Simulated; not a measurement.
Values are calculated unless marked as measured or tabulated.
Hs32+, configuration [Kr] 4d10 4f14 5s2 5p(1/2: 2, 3/2: 3) 5d(3/2: 4, 5/2: 5) (not the ground configuration). Code: a radial shooting solver on a logarithmic mesh with Libxc functionals. Model: Dirac Kohn-Sham, relativistic LDA (MacDonald-Vosko exchange, VWN5 correlation), spin-unpolarised, spherical densities, finite nucleus; Fermi nuclear charge, rms radius 5.97 fm (estimated from 0.836 A^(1/3) + 0.57 fm).

X-ray form factor f0, the Fourier transform of the density (f0(0) = 76):

| sin(theta)/lambda (1/angstrom) | f0 (electrons) |
|---|---|
| 0.05 | 75.848 |
| 0.1 | 75.396 |
| 0.15 | 74.653 |
| 0.2 | 73.636 |
| 0.25 | 72.368 |
| 0.3 | 70.875 |
| 0.4 | 67.340 |
| 0.5 | 63.295 |
| 0.6 | 59.008 |
| 0.8 | 50.602 |
| 1 | 43.332 |
| 1.25 | 36.269 |
| 1.5 | 30.953 |
| 2 | 23.160 |

Time and hardware: the run behind this took 0.14 s of wall time on one thread (processor not recorded).
